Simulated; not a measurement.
Reactions of C2H9AlSi, SMILES `C[SiH2][CH2][AlH2]`.

Computed with an electronic-structure code on PBE0-D4/def2-TZVP structures; ΔE is electronic, products minus reactants. CCSD(T)/CBS is the MP2 limit (def2-TZVPP, def2-QZVPP) plus CCSD(T) − MP2 in def2-TZVPP, frozen cores. This one scheme is used for every species. DFT in def2-TZVPP. B3LYP here is the variant with VWN-RPA as its local correlation; programs differ in this. For Ge, Se outer-core shells are correlated without core-valence functions, which leaves a few kJ/mol of doubt a bond. Scalar relativity is left out up to krypton. One conformer a species, not always the lowest. Close contacts that the SMILES don't draw, and that count in the energies: S···Al 2.50 Å in `[AlH2][O]CS[SiH3]`; Al···S 2.51 Å in `N=CS[CH2][AlH2]`.

```
                                                                  reaction  B3LYP-D4 (kcal/mol)  ωB97X-V (kcal/mol)  MP2/CBS(def2) (kcal/mol)  CCSD(T)/CBS(def2) (kcal/mol)
  `C[SiH2][CH2][AlH2]` + `CB[SiH2]Cl` → `C[BH][AlH2]` + `C[SiH2]C[SiH2]Cl`                  4.0                 3.7                       4.0                           3.7
                         `C[SiH2][CH2][AlH2]` + H₂ → `[AlH3]` + `C[SiH2]C`                 -2.0                -2.4                       0.6                          -1.0
     `C[SiH2][CH2][AlH2]` + `OCS[SiH3]` → `[AlH2][O]CS[SiH3]` + `C[SiH2]C`                -36.4               -36.0                     -36.7                         -35.9
         `C[SiH2][CH2][AlH2]` + `C#CCCl` → `[AlH2][CH2]Cl` + `C#CC[SiH2]C`                  2.0                 1.9                       2.5                           2.4
         `C[SiH2][CH2][AlH2]` + `COBCS` → `C[SiH2][CH2][AlH][SH]` + `CBOC`                -42.9               -42.6                     -44.5                         -43.5
`C[SiH2][CH2][AlH2]` + `[NH2][GeH3]` → `C[SiH2][NH][GeH3]` + `[CH3][AlH2]`                -12.1               -11.5                     -11.9                         -11.6
             `C[SiH2][CH2][AlH2]` + `N=CS` → `N=CS[CH2][AlH2]` + `C[SiH3]`                  9.9                10.4                      10.0                          10.0
                 `C[SiH2][CH2][AlH2]` + `SBS` → `[AlH2][S]BS` + `C[SiH2]C`                -22.6               -21.8                     -23.4                         -22.7
               `C[SiH2][CH2][AlH2]` + `C=N` → `C=N[SiH2]C` + `[CH3][AlH2]`                 -7.8                -6.8                      -7.1                          -6.3
          `C[SiH2][CH2][AlH2]` + `B[SeH]` → `B[Se][SiH2]C` + `[CH3][AlH2]`                -11.8               -11.3                     -13.3                         -12.1
```

Largest T1 diagnostic: 0.014, for `SBS`.

Wall times of runs on species here (2 to 14 atoms): PBE0-D4/def2-TZVPP single point (27 runs), 0.05 to 5.5 s each on 2 to 4 threads, plus one NVIDIA H100 GPU for one of the runs; wB97X-V/def2-TZVPP single point (27 runs), 0.15 to 14 s each on 2 to 4 threads, plus one NVIDIA H100 GPU for one of the runs; MP2/def2-QZVPP single point (20 runs), 4.3 to 42 s each on 2 to 4 threads, plus one NVIDIA H100 GPU for one of the runs; PBE0-D4/def2-TZVP vibrational analysis (18 runs), 0.15 s to 3 min each on 2 to 4 threads. They ran on various AMD EPYC, Arm Neoverse and Intel Xeon processors (where recorded). Some hosts and some GPUs were shared, and the program was a development build.
